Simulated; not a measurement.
Charge is removed step by step from the 3p down level of the radium ion Ra66+, starting from [Ne] 3s2 3p(up 3, down 3) 3d4. Code: a radial shooting solver on a logarithmic mesh with Libxc functionals. Model: non-relativistic Kohn-Sham, r2SCAN, spin-polarised, spherical densities, point nucleus; open shells are filled with parallel spins first (spin-orbit coupling, left out, can overturn this in heavy ions); meta-GGA in the generalised Kohn-Sham scheme; relativity is left out, which matters for an element this heavy. At the starting occupation the eigenvalue is -7837.6 eV. Estimate the energy to remove one whole electron from this level, the eigenvalue at the end, and how far E(n) bends from a straight line.

Answer. Delta-SCF 7904.2 eV; final eigenvalue -7970.6 eV; the deviation from the straight line is -16.635 eV at 0.5 electron removed, the largest on the grid computed. Slater's transition state (half an electron removed) gives 7904.3 eV. Integrating minus the eigenvalue over the occupation (Janak's theorem) gives 7904.2 eV. The mean slope of the eigenvalue, de/dn, is 133 eV per electron.

Cost: 9 timed runs behind this took 0.12 to 0.13 s of wall time each (median 0.13 s), on one thread (processor not recorded).
